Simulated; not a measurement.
`[BH2][AlH][O]C` + `CC(C)N` → `BNC(C)C` + `C[O][AlH2]` at 298.15 K and 1 bar (cleavage of the B–Al bond).

Isolated molecules relaxed with PBE0-D4/def2-TZVP; ΔE leaves out vibrations. CBS: MP2 limit from def2 TZ/QZ plus the TZ coupled-cluster correction, frozen cores. One conformer a species, not always the lowest.

```
         species  CCSD(T)/CBS energy (Eh)  H − E (kJ/mol)  S (J/(mol·K))
`[BH2][AlH][O]C`               -383.62766           200.1          344.8
        `CC(C)N`               -174.28253           334.6          299.1
       `BNC(C)C`               -199.71335           369.9          328.6
    `C[O][AlH2]`               -358.26893           161.5          296.6
```

H − E and S are ideal-gas, rigid-rotor, harmonic terms from PBE0-D4/def2-TZVP, for one conformer and one mirror image of each species. 1 Eh = 2625.50 kJ/mol, R = 8.31446 J/(mol·K).

**Question.** By hand: ΔE, ΔH, ΔS and ΔG.

**Answer.** ΔE = (-199.71335) + (-358.26893) − (-383.62766) − (-174.28253) = -0.07209 Eh = -189.3 kJ/mol. Δ(H − E) = 369.9 + 161.5 − 200.1 − 334.6 = -3.3, so ΔH = -192.6 kJ/mol. ΔS = 328.6 + 296.6 − 344.8 − 299.1 = -18.7 J/(mol·K). ΔG = -192.6 − 298.15 × (-18.7)/1000 = -187.0 kJ/mol.

**Question.** By hand: the equilibrium constant, and the temperature at which ΔG would vanish if ΔH and ΔS stayed fixed.

**Answer.** log₁₀ K = −ΔG/(RT ln 10) = 32.8. ΔG = 0 at ΔH/ΔS = 10299 K, far beyond where these terms or the molecules hold.

ΔH outweighs TΔS. A doubt of 5 kJ/mol in ΔE shifts log₁₀ K by 0.9 here. Other conformers and mirror images would add mixing entropy, several J/(mol·K) or more a flexible species. These are equilibria of isolated gas molecules and say nothing of rates. Largest T1 diagnostic: 0.012 (customary marks: 0.02 for closed shells, 0.045 for open ones).

Wall times of runs on species here (8 to 15 atoms): PBE0-D4/def2-TZVP relaxation (4 runs), 7 to 34 s each; PBE0-D4/def2-TZVP vibrational analysis (4 runs), 27 s to 2.9 min each. They ran on 2 to 4 threads of Arm Neoverse V1 or Arm Neoverse V2. The hosts were shared, and the program was a development build.
